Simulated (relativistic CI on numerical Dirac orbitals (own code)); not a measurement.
Method of calculation: Dirac-Coulomb-Breit CI, orbitals from a KLI potential per configuration, a model potential for QED, unscaled Slater integrals (own radial code, finite nucleus).

CI space (outside the closed core [Ar] 3d10): 4s2.4p6.4d6, 4s2.4p6.4d5.4f, 4s2.4p5.4d7, 4s2.4p5.4d6.4f, 4s.4p6.4d7, 4s.4p6.4d6.4f, 4s2.4p6.4d5.5s, 4s2.4p6.4d4.4f.5s, 4s2.4p6.4d5.5d, 4s2.4p6.4d5.6s, 4s.4p6.4d6.5s, 4p6.4d8, 4p5.4d9, 4p5.4d8.4f, 4s2.4p6.4d4.5s2, 4s2.4p6.4d3.4f.5s2, 4s2.4p5.4d4.4f.5s2, 4s.4p6.4d4.4f.5s2. Double excitations out of closed p, d and f shells are left out; levels of such configurations are missing from the list, as are those of other unlisted configurations, and high levels can miss mixing partners.

At this charge energies of transitions that change n are usually good to better than 1 %, and those within a shell (Δn = 0) to a few per cent.

Outline of the computed level scheme of Es LVIII. Lowest level of each configuration: 4s2.4p6.4d6 3F_4 at 0.000 eV; 4s2.4p6.4d5.4f 3H°_4 at 310.302 eV; 4s2.4p5.4d7 3G°_5 at 343.522 eV.

Some strong electric-dipole decays among the lowest 45 levels: 4s2.4p5.4d7 3G°_5 → 4s2.4p6.4d6 3F_4 (3.4e+10 s⁻¹); 4s2.4p5.4d7 3D°_3 → 4s2.4p6.4d6 3P_2 (2.0e+10 s⁻¹); 4s2.4p6.4d5.4f 3F°_4 → 4s2.4p6.4d6 3F_4 (1.9e+10 s⁻¹); 4s2.4p5.4d7 3G°_5 → 4s2.4p6.4d6 5D_4 (5.1e+09 s⁻¹).

LS names give the leading component of a level, which can be under half, so a name can repeat, a term be missing and a line seem to break the LS rules.

The run behind this took 7.4 s of wall time on one thread of Intel Xeon 6975P-C (Granite Rapids). The host was shared with other jobs.
